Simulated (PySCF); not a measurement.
A PySCF script (with the pyscf-properties extension) for the NMR shieldings of SMILES C#C[C@H](CC)[Ge]([NH2])([NH2])[PH2], C$_{5}$H$_{13}$GeN$_{2}$P, on a GFN2-xTB geometry:

```python
import basis_set_exchange as bse
import numpy as np
from pyscf import gto, dft
from pyscf.prop import nmr

atoms = """
C    -1.123307    1.576804   -2.096113
C    -0.901852    0.672500   -1.340209
C    -0.566038   -0.357743   -0.396273
C    -1.416299   -0.262891    0.869172
C    -2.900232   -0.444204    0.573678
Ge    1.422590   -0.191015    0.090726
N     2.608600   -0.276107   -1.318155
N     1.838079   -1.742864    0.988883
P     1.773958    1.798156    1.294781
H    -1.361797    2.343115   -2.771854
H    -0.701773   -1.337066   -0.863720
H    -1.087350   -1.033308    1.571151
H    -1.252170    0.712500    1.338278
H    -3.483180   -0.368214    1.489013
H    -3.242521    0.318951   -0.122070
H    -3.084006   -1.420644    0.129229
H     2.466940    0.411520   -2.045258
H     2.640872   -1.186072   -1.756940
H     1.476845   -1.813731    1.929917
H     2.830919   -1.926927    1.031688
H     2.979867    2.017604    0.651897
H     1.071445    2.529022    0.350546
"""
names = dict.fromkeys(["C", "Ge", "N", "P", "H"], "pcSseg-1")
basis = {el: gto.basis.parse(bse.get_basis(n, elements=[el], fmt="nwchem")) for el, n in names.items()}
mol = gto.M(atom=atoms, basis=basis, charge=0, verbose=0)
mf = dft.RKS(mol, xc="PBE0")
mf.grids.level = 2
mf.grids.alignment = dft.numint.BLKSIZE   # the property module wants whole blocks of grid points
mf.conv_tol = 1e-9
mf.kernel()

calc = nmr.RKS(mf)   # GIAO
C = mf.mo_coeff
Co = C[:, mf.mo_occ > 0]
resp = mf.gen_response(singlet=True, hermi=2)
def vind(x):   # induced exchange potential for any number of trial vectors
    d = np.einsum("pi,xij,qj->xpq", C, 2 * x.reshape(-1, C.shape[1], Co.shape[1]), Co, optimize=True)
    return np.einsum("xpq,pi,qj->xij", resp(d - d.transpose(0, 2, 1)), C, Co, optimize=True).ravel()
mo1, _ = nmr.rhf.solve_mo1(calc, with_cphf=vind)
sigma = calc.kernel(mo1)
for i, s in enumerate(sigma):   # ppm
    print("%2d %-2s %9.2f" % (i, mol.atom_pure_symbol(i), np.trace(s) / 3))
```

Q: What are the results?

A: 
```
 0 C     110.90
 1 C      95.71
 2 C     152.18
 3 C     159.43
 4 C     170.65
 5 Ge   1249.07
 6 N     242.69
 7 N     247.37
 8 P     624.21
 9 H      30.20
10 H      29.78
11 H      30.27
12 H      30.42
13 H      30.54
14 H      29.90
15 H      30.95
16 H      30.87
17 H      31.33
18 H      31.66
19 H      31.40
20 H      30.87
21 H      30.00
```

These numbers come from an equivalent density-fitted implementation of the same equations, which agrees with the script to about 0.01 ppm for H and up to a few tenths of a ppm for heavy atoms, so last digits may differ.

Relativistic effects, spin–orbit coupling among them, are left out; they matter for Ge and for the light atoms bonded to it.

Size and cost of the density-fitted run: 249 basis functions, 2.6 min wall time on 1 thread of an Arm Neoverse N1, shared host; peak memory 1.1 GiB.
